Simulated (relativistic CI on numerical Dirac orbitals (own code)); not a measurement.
Calculated levels, Es²⁵⁺

Calculated at this level of theory: Dirac-Coulomb-Breit CI, KLI orbitals optimised for each configuration, model QED (radiative potential, 1s self-energy scaled to tabulated hydrogen-like ionisation energies), unscaled Slater integrals (own radial code, finite nucleus).

CI space (outside the closed core [Kr] 4d10 4f14): 5s2.5p6.5d6, 5s2.5p6.5d5.5f, 5s2.5p5.5d7, 5s2.5p4.5d8, 5s2.5p6.5d5.6s, 5s2.5p6.5d5.5g, 5s.5p6.5d7, 5s2.5p6.5d5.6p, 5s2.5p6.5d4.6s2, 5s2.5p6.5d4.5f.6s, 5p6.5d8, 5s2.5p6.5d5.6d, 5s2.5p6.5d5.7s, 5s.5p6.5d5.6s2, 5s.5p6.5d6.6s, 5p6.5d7.6s. Levels of other configurations are missing.

The lowest level is 5s2.5p6.5d6 3F_4, with 40 % of that term; Hund's rules for 5s2.5p6.5d6 give 5D with J = 4, of which the calculation keeps J, while another term leads.

| No. | Configuration | Term | J | E (cm⁻¹) | % | Next component (%) | Lifetime (s) |
| --- | --- | --- | --- | --- | --- | --- | --- |
| 1 | 5s2.5p6.5d6 | 3F | 4 | 0 | 40 | 32 5D |  |
| 2 | 5s2.5p6.5d6 | 3P | 2 | 13844 | 40 | 21 3D | 4.15e+02 |
| 3 | 5s2.5p6.5d6 | 3P | 0 | 48769 | 53 | 30 1S | 1.12e+00 |
| 4 | 5s2.5p6.5d6 | 5D | 3 | 118160 | 63 | 23 3F | 2.28e-05 |
| 5 | 5s2.5p6.5d6 | 5D | 4 | 123523 | 44 | 22 3H | 2.43e-05 |
| 6 | 5s2.5p6.5d6 | 5D | 1 | 126906 | 48 | 31 3P | 2.06e-05 |
| 7 | 5s2.5p6.5d6 | 3G | 5 | 142628 | 61 | 39 3H | 1.05e-04 |
| 8 | 5s2.5p6.5d6 | 3H | 6 | 145375 | 67 | 33 1I | 1.37e-01 |
| 9 | 5s2.5p6.5d6 | 3F | 2 | 152613 | 48 | 23 1D | 3.50e-05 |
| 10 | 5s2.5p6.5d6 | 3D | 3 | 156437 | 32 | 27 3G | 5.06e-05 |
| 11 | 5s2.5p6.5d6 | 3P | 0 | 172830 | 67 | 26 1S | 5.59e-04 |
| 12 | 5s2.5p6.5d6 | 3P | 1 | 181623 | 64 | 30 3D | 4.76e-05 |
| 13 | 5s2.5p6.5d6 | 3D | 2 | 183446 | 33 | 20 3P | 1.71e-04 |
| 14 | 5s2.5p6.5d6 | 1G | 4 | 185428 | 43 | 27 3G | 7.15e-04 |
| 15 | 5s2.5p6.5d6 | 3F | 3 | 188531 | 56 | 38 1F | 8.01e-05 |
| 16 | 5s2.5p6.5d6 | 5D | 2 | 249915 | 62 | 27 3P | 1.01e-05 |
| 17 | 5s2.5p6.5d6 | 5D | 0 | 255474 | 63 | 36 1S | 9.09e-06 |
| 18 | 5s2.5p6.5d6 | 3H | 4 | 266259 | 42 | 37 3F | 1.22e-05 |
| 19 | 5s2.5p6.5d6 | 5D | 3 | 270728 | 29 | 24 3D | 1.33e-05 |
| 20 | 5s2.5p6.5d6 | 3H | 5 | 276870 | 61 | 39 3G | 2.21e-05 |
| 21 | 5s2.5p6.5d6 | 3F | 3 | 287047 | 43 | 40 3G | 1.96e-05 |
| 22 | 5s2.5p6.5d6 | 1I | 6 | 287252 | 67 | 33 3H | 3.52e-05 |
| 23 | 5s2.5p6.5d6 | 3D | 1 | 289826 | 50 | 43 3P | 1.58e-05 |
| 24 | 5s2.5p6.5d6 | 3F | 2 | 298648 | 35 | 32 3P | 2.12e-05 |
| 25 | 5s2.5p6.5d6 | 1G | 4 | 298713 | 50 | 32 3G | 2.44e-05 |
| 26 | 5s2.5p6.5d6 | 3F | 2 | 321390 | 67 | 18 3P | 1.37e-05 |
| 27 | 5s2.5p6.5d6 | 3F | 4 | 332804 | 61 | 33 1G | 2.10e-05 |
| 28 | 5s2.5p6.5d6 | 1D | 2 | 366247 | 79 | 9 3P | 2.21e-05 |
| 29 | 5s2.5p6.5d6 | 3P | 1 | 396301 | 61 | 38 5D | 5.80e-06 |
| 30 | 5s2.5p6.5d6 | 1S | 0 | 399889 | 79 | 18 3P | 1.54e-05 |
| 31 | 5s2.5p6.5d6 | 1G | 4 | 426610 | 38 | 22 3F | 8.44e-06 |
| 32 | 5s2.5p6.5d6 | 3P | 2 | 435542 | 32 | 26 1D | 8.81e-06 |
| 33 | 5s2.5p6.5d6 | 3F | 3 | 440237 | 38 | 25 1F | 9.51e-06 |
| 34 | 5s2.5p6.5d6 | 3P | 0 | 557495 | 60 | 27 1S | 4.48e-06 |
| 35 | 5p5.5d7(4F) | 5G° | 6 | 1089411 | 67 | 28 3H° | 2.11e-10 |
| 36 | 5p5.5d7(2G) | 3G° | 5 | 1103854 | 41 | 36 5F° | 7.30e-11 |
| 37 | 5p5.5d7(2P) | 3D° | 3 | 1106750 | 50 | 15 3F° | 9.16e-11 |
| 38 | 5p5.5d7(2D) | 3P° | 0 | 1108232 | 57 | 34 1S° | 1.77e-10 |
| 39 | 5p5.5d7(2P) | 3P° | 2 | 1127947 | 29 | 22 3D° | 2.98e-11 |
| 40 | 5p5.5d7(2D) | 3F° | 4 | 1131421 | 32 | 22 5D° | 3.92e-11 |
| 41 | 5p5.5d7(2D) | 3F° | 4 | 1150934 | 40 | 20 5D° | 9.62e-11 |
| 42 | 5p5.5d7(2D) | 3P° | 2 | 1152097 | 33 | 27 1D° | 9.23e-11 |
| 43 | 5p5.5d7(2P) | 3D° | 3 | 1152560 | 17 | 11 5s2.5p6.5d5.5f 3D° | 2.01e-11 |
| 44 | 5p5.5d7(2D) | 3P° | 1 | 1159078 | 19 | 13 5s2.5p6.5d5.5f 3P° | 2.67e-11 |
| 45 | 5p5.5d7(2D) | 3D° | 3 | 1181720 | 40 | 11 5F° | 2.30e-11 |
| 46 | 5d5(2F).5f | 3F° | 2 | 1182057 | 23 | 16 5F° | 8.23e-10 |
| 47 | 5d5(2F).5f | 3H° | 4 | 1182529 | 19 | 14 3G° | 4.16e-11 |
| 48 | 5s2.5p6.5d5.5f | 3G° | 5 | 1189604 | 16 | 16 5G° | 1.16e-10 |
| 49 | 5d5(4P).5f | 5D° | 0 | 1194715 | 41 | 32 3P° | 7.12e-09 |
| 50 | 5s2.5p5.5d7 | 3D° | 3 | 1195556 | 13 | 11 5s2.5p6.5d5.5f 5F° | 1.45e-11 |
| 51 | 5p5.5d7(2D) | 3D° | 1 | 1204481 | 26 | 22 1P° | 2.64e-11 |
| 52 | 5d5(4P).5f | 5D° | 1 | 1217658 | 27 | 19 7F° | 1.56e-11 |
| 53 | 5d5(4P).5f | 5G° | 6 | 1219218 | 31 | 23 3H° | 3.01e-08 |
| 54 | 5p5.5d7(4F) | 5G° | 5 | 1220974 | 60 | 14 5F° | 1.05e-10 |
| 55 | 5d5(4P).5f | 5F° | 4 | 1221515 | 17 | 17 3F° | 1.57e-11 |
| 56 | 5p5.5d7(4F) | 3D° | 2 | 1235023 | 33 | 19 5D° | 3.50e-11 |
| 57 | 5p5.5d7(2G) | 3H° | 6 | 1235478 | 50 | 22 5G° | 1.34e-10 |
| 58 | 5p5.5d7(4F) | 5F° | 4 | 1236535 | 30 | 17 3G° | 4.88e-11 |
| 59 | 5d5(4P).6s | 5P | 3 | 1240510 | 28 | 24 3D | 4.28e-08 |
| 60 | 5p5.5d7(4P) | 3D° | 3 | 1242812 | 25 | 13 5D° | 4.18e-11 |
| 61 | 5p5.5d7(4P) | 5D° | 4 | 1245017 | 38 | 12 3G° | 4.05e-11 |
| 62 | 5d5(4P).5f | 5D° | 2 | 1245789 | 15 | 14 3D° | 1.28e-11 |
| 63 | 5p5.5d7(4P) | 3P° | 1 | 1246068 | 43 | 14 5D° | 4.11e-11 |
| 64 | 5p5.5d7(4F) | 5D° | 3 | 1246141 | 21 | 13 3F° | 3.56e-11 |
| 65 | 5s2.5p6.5d5.5f | 3G° | 5 | 1250149 | 16 | 16 3I° | 1.04e-11 |
| 66 | 5d5(2F).5f | 3G° | 3 | 1251532 | 21 | 15 5D° | 1.24e-11 |
| 67 | 5d5(2F).6s | 3F | 2 | 1253885 | 22 | 19 3P | 2.07e-08 |
| 68 | 5p5.5d7(2G) | 3F° | 2 | 1254250 | 15 | 15 5P° | 2.28e-11 |
| 69 | 5p5.5d7(4F) | 5D° | 0 | 1255727 | 32 | 23 3P° | 2.79e-11 |
| 70 | 5p5.5d7(2F) | 3F° | 4 | 1257363 | 25 | 20 3G° | 7.04e-11 |

Energies count from the lowest computed level; ° marks odd parity; lifetimes are radiative, by E1, M1, E2, M2 decay to levels of this space only. Percentages are summed over parent terms; the parents shown are those of the largest component, closed shells are left out there.

The mean weight of the leading LS term, summed over parents, in these 70 levels is 41 %, and that of the leading jj configuration (from the same eigenvectors) 85 %, so jj coupling describes them better and the LS labels are nominal.

At this charge energies of transitions that change n are usually good to better than 1 %, and those within a shell (Δn = 0) to a few per cent. Terms inside the open d or f shell come out 10 to 20 % too wide with unscaled integrals.

LS names give the leading component of a level, which can be under half, so a name can repeat, a term be missing and a line seem to break the LS rules.

Cost: the run behind this took 1.7 s of wall time on one thread (processor not recorded).
